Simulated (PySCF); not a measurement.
## A series of derivatives of CC(C)C([SiH3])C=O

Parent skeleton `[CH3:1][CH:2]([CH3:3])[CH:4]([SiH3:5])[CH:6]=[O:7]`; one hydrogen on atom 6 is replaced by X. Hydrogens on one atom are averaged.

PySCF 2.14 calculation with structure optimised with GFN2-xTB and shieldings: GIAO PBE0/pcSseg-1; one averaged value for each set of equivalent atoms, one computed conformer, relativity neglected, no solvent.

Chemical shifts δ = σref − σ; ¹³C (σref 186.93) and ²⁹Si (σref 349.16) and ¹H (σref 31.72) vs TMS; ¹⁷O (σref 336.08) against H2O, all at this level.

(1) Give δ (ppm) for X = N=CH2, NH2, CH2CN, CHF2.

(2) Which position responds most, and to which substituents?

## Answers

(1) 
| X | SMILES | C1 | C2 | C3 | C4 | Si5 | C6 | O7 | H(C1) | H(C2) |
| --- | --- | --- | --- | --- | --- | --- | --- | --- | --- | --- |
| N=CH2 | C=NC(=O)[C@@H]([SiH3])C(C)C | 26.0 | 34.2 | 24.4 | 46.7 | -76.4 | 185.2 | 472.6 | 1.15 | 2.41 |
| NH2 | CC(C)[C@@H]([SiH3])C(N)=O | 24.0 | 32.6 | 26.1 | 43.2 | -62.1 | 177.4 | 408.1 | 1.00 | 2.36 |
| CH2CN | CC(C)[C@H]([SiH3])C(=O)CC#N | 26.0 | 36.8 | 20.4 | 48.2 | -48.8 | 210.1 | 676.6 | 1.08 | 2.01 |
| CHF2 | CC(C)[C@@H]([SiH3])C(=O)C(F)F | 21.2 | 36.7 | 25.5 | 42.6 | -49.0 | 212.0 | 655.8 | 1.56 | 2.00 |

(2) O7: from 408.1 ppm with NH2 to 676.6 ppm with CH2CN.

Unscaled 17O shifts of doubly bonded oxygen tend to come out too high, by tens of ppm or more. Experimental scales use liquid or dissolved standards, which lie at an offset from isolated H2O (liquid H2O: subtract about 36 ppm).

Cost: 4 timed runs behind this (PBE0/pcSseg-1 NMR shielding; inputs of 21 to 23 atoms) took 43 to 72 s of wall time each, on one thread of Arm Neoverse V1. The hosts were shared with other jobs, which can slow a run.
